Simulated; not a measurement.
Two isomers of C4H7FSi: A = `CC1(F)C=C1[SiH3]`, B = `C=C=C[SiH](C)F`.

Program: an electronic-structure code. Geometries: PBE0-D4/def2-TZVP. ΔE: electronic, gas phase. CCSD(T)/CBS adds triple-zeta CCSD(T) − MP2 to the extrapolated MP2 energy (def2 sets, frozen cores). DFT in def2-TZVPP. B3LYP here is the variant with VWN-RPA as its local correlation; programs differ in this. Each species was taken in one conformer, which may not be the lowest.

Question: Which is lower in electronic energy at CCSD(T)/CBS, and by how much? (An estimate is asked.)

Answer: The calculation gave: B, by 72.7 kcal/mol.

Question: Give E(B) − E(A) in kcal/mol with r2SCAN-D4, B3LYP-D4, PBE0-D4, CCSD/def2-TZVPP, B2PLYP, B3LYP, HF/def2-TZVPP. (An estimate is asked.)

Answer: Computed: r2SCAN-D4 -72.1, B3LYP-D4 -73.7, PBE0-D4 -68.1, CCSD/def2-TZVPP -72.2, B2PLYP -73.4, B3LYP -73.5, HF/def2-TZVPP -74.4. None reverses the order clearly.

Largest T1 diagnostic: 0.012.

In def2-TZVPP, CCSD(T) changes the Hartree–Fock value by +2.5 kcal/mol (the triples alone add +0.4 kcal/mol) and MP2 changes it by +3.0 kcal/mol.

Wall-clock times of runs on species here (13 atoms): PBE0-D4/def2-TZVPP single point (2 runs), 3.1 to 4.8 s each; CCSD(T)/def2-TZVPP single point (2 runs), 7.9 to 12 min each. They ran on 4 threads of Arm Neoverse V2 or Intel Xeon at 2.6 GHz. The hosts were shared with other jobs. The program was a development build.
